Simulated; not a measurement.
Computed with an electronic-structure code on PBE0-D4/def2-TZVP structures; ΔE is electronic, products minus reactants. CCSD(T)/CBS is the MP2 limit (def2-TZVPP, def2-QZVPP) plus CCSD(T) − MP2 in def2-TZVPP, frozen cores. This one scheme is used for every species. Functionals use def2-TZVPP. For Ga outer-core shells are correlated without core-valence functions, which leaves a few kJ/mol of doubt a bond. Scalar relativity is left out up to krypton.

`[ZnH][S][GaH2]` + NH₃ → `[NH2][ZnH]` + `[SH][GaH2]`  (ligand exchange at a Zn–S bond)

| level | ΔE (kJ/mol) |
| --- | --- |
| r2SCANh-D4 | 92.2 |
| CCSD/def2-SVP | 95.6 |
| HF/def2-QZVPP | 96.8 |
| MP2/CBS(def2) | 92.6 |

Question: What does CCSD(T)/CBS give? (Best estimate.)

Answer: The calculation gave: +92.4 kJ/mol. The listed levels differ from it by -0.2, 3.2, 4.4, 0.2 kJ/mol.

Question: What do rigid-rotor, harmonic-oscillator terms from PBE0-D4/def2-TZVP frequencies (298.15 K, 1 bar) make of the CCSD(T)/CBS value? (An estimate is asked.)

Answer: the program gave: ΔZPE = -8.0 kJ/mol, ΔH = +82.5 kJ/mol, ΔS = 9 J/(mol·K), ΔG = +79.7 kJ/mol.

Largest T1 diagnostic among the species: 0.016.

At CCSD(T), def2-SVP lies +4.3 kJ/mol from the extrapolated value and def2-TZVPP −5.6 kJ/mol. From PBE to PBE0 (25 % exact exchange), in def2-TZVPP and without D4, ΔE moves by +6.9 kJ/mol.

Wall-clock times of runs on species here (4 to 6 atoms): CCSD(T)/def2-SVP single point (2 runs), 0.51 to 0.85 s each on 2 threads; PBE0-D4/def2-TZVP vibrational analysis (4 runs), 7.5 to 37 s each on 2 to 4 threads. They ran on AMD EPYC 7R13 or Intel Xeon 6975P-C (where recorded). Some hosts were shared, and the program was a development build.
